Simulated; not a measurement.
A set of 12 reactions (redistribution), with CCSD(T)/CBS values in kJ/mol:

| reaction | ΔE |
| --- | --- |
| `[OH][Al]([SiH3])[SnH3]` + `CO[SiH2]CF` → `C[O][Al]([OH])[SiH3]` + `FC[SiH2][SnH3]` | -27.3 |
| `[F][GeH2][SiH3]` + `BC(F)[SiH2]F` → `[BH2][GeH2][F]` + `F[SiH2]C(F)[SiH3]` | 52.6 |
| `C[B](N)[GaH2]` + `N#C[SiH2][GaH2]` → `CB(N)[SiH2]C#N` + `[GaH2][GaH2]` | -34.0 |
| `C[C]([GeH3])=[Se]` + `S[S][GeH3]` → `[GeH3][S][GeH3]` + `CC(S)=[Se]` | -89.6 |
| `[GeH3][GeH3]` + `C=[CH][GaH][Cl]` → `C=[CH][GaH][GeH3]` + `[Cl][GeH3]` | 56.9 |
| `CB1O[SiH2]1` + `[F][Sn][SH]` → `FB1O[SiH2]1` + `[CH3][Sn][SH]` | 14.2 |
| `C[CH2][AlH][OH]` + `C[O][GeH]([SH])[Cl]` → `C[CH2][Al]([OH])[SH]` + `C[O][GeH2][Cl]` | -57.3 |
| `SB(Cl)Br` + `C[Si](O)(F)[SiH3]` → `CB(S)Br` + `O[Si](F)([SiH3])Cl` | -41.6 |
| `[CH3][Ti]([OH])([OH])[Cl]` + `[Cl][Sn][Cl]` → `[CH3][Ti]([OH])([Cl])[Cl]` + `[OH][Sn][Cl]` | 37.9 |
| `BCBS` + `CBOC` → `BCB` + `COB(C)S` | 26.2 |
| `O[Si](O)(Cl)[SiH](F)Cl` + `[F][GeH2][F]` → `O[Si@H](Cl)[Si@H](F)Cl` + `[OH][GeH]([F])[F]` | 64.9 |
| `[GeH3][SiH]1CS1` + `CC(F)BF` → `F[Si]1([GeH3])CS1` + `BC(C)F` | 15.2 |

Gas-phase electronic energies from the program, PBE0-D4/def2-TZVP geometries. CCSD(T)/CBS is the MP2 limit (def2-TZVPP, def2-QZVPP) plus CCSD(T) − MP2 in def2-TZVPP, frozen cores. DFT in def2-TZVPP. B3LYP here is the variant with VWN-RPA as its local correlation; programs differ in this. Elements past krypton have def2 core potentials. For Br, Ga, Ge, Se, Sn, Ti outer-core shells are correlated without core-valence functions, which leaves a few kJ/mol of doubt a bond. Scalar relativity is left out up to krypton. Each species was taken in one conformer, which may not be the lowest.

**Question.** Give the mean, mean absolute and largest difference (level minus CCSD(T)/CBS, kJ/mol) for: r2SCAN-D4, PBE0-D4, B3LYP-D4, ωB97X-V, r2SCAN, PBE0, B3LYP, HF/def2-TZVPP, MP2/def2-TZVPP, MP2/def2-QZVPP, SCS-MP2/def2-QZVPP, HF/CBS(def2), MP2/CBS(def2), CCSD/CBS(def2). (Best estimate.)

**Answer.** Computed: 
| level | mean | mean absolute | largest |
| --- | --- | --- | --- |
| r2SCAN-D4 | 0.6 | 4.0 | -13.5 |
| PBE0-D4 | 1.6 | 3.8 | 11.9 |
| B3LYP-D4 | 1.7 | 3.4 | 7.0 |
| ωB97X-V | 0.9 | 2.2 | 6.0 |
| r2SCAN | 0.7 | 3.9 | -13.4 |
| PBE0 | 1.8 | 4.0 | 12.8 |
| B3LYP | 2.1 | 3.4 | 8.6 |
| HF/def2-TZVPP | -1.6 | 5.9 | 15.9 |
| MP2/def2-TZVPP | -1.6 | 3.3 | -9.9 |
| MP2/def2-QZVPP | -1.4 | 2.2 | -8.8 |
| SCS-MP2/def2-QZVPP | -1.2 | 1.5 | -3.5 |
| HF/CBS(def2) | -1.8 | 5.8 | 14.3 |
| MP2/CBS(def2) | -1.1 | 1.9 | -7.9 |
| CCSD/CBS(def2) | -0.1 | 1.5 | 4.7 |

The largest T1 diagnostic in the set is 0.022, for `[CH3][Ti]([OH])([OH])[Cl]` (customary mark 0.02).

CCSD(T)/CBS is a level of theory with its own doubt, and the functionals carry their triple-zeta basis error, so these figures describe this set and don't rank the functionals.

Wall-clock times of runs on species here (3 to 13 atoms): PBE0-D4/def2-TZVPP single point (48 runs), 0.5 to 11 s each on 2 to 4 threads, plus one NVIDIA H100 GPU for 2 of the runs; wB97X-V/def2-TZVPP single point (48 runs), 1.3 to 25 s each on 2 to 4 threads, plus one NVIDIA H100 GPU for 2 of the runs; PBE0-D4/def2-TZVP relaxation (48 runs), 4.1 s to 5.3 min each on 2 to 4 threads, plus one NVIDIA H100 GPU for 5 of the runs; PBE0-D4/def2-TZVP vibrational analysis (36 runs), 10 s to 5.5 min each on 2 to 4 threads, plus one NVIDIA H100 GPU for 3 of the runs. They ran on various AMD EPYC, Arm Neoverse and Intel Xeon processors (where recorded). Some hosts and some GPUs were shared with other jobs. The program was a development build.
